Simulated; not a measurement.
Harmonic frequencies (cm⁻¹) at PBE0-D4/def2-TZVP from the program: 54, 142, 179, 198, 401, 452, 750, 983, 998, 1017, 1115, 1187, 1205, 1373, 1433, 1487, 1494, 1512, 1790, 2607, 2840, 3049, 3135, 3140.

Each molecule was computed in one conformer, which needn't be the lowest.

**Question.** Which molecule is it?
A. `C=COBO`
B. `COBC=O`
C. `OC1(O)BC1`
D. `BC(=O)CO`

**Answer.** B.

Wall-clock times of runs on species here: PBE0-D4/def2-TZVP vibrational analysis (4 runs), 2.6 to 3.2 min each. They ran on 2 threads of Arm Neoverse V1 or Arm Neoverse V2. Shared hosts; development build.
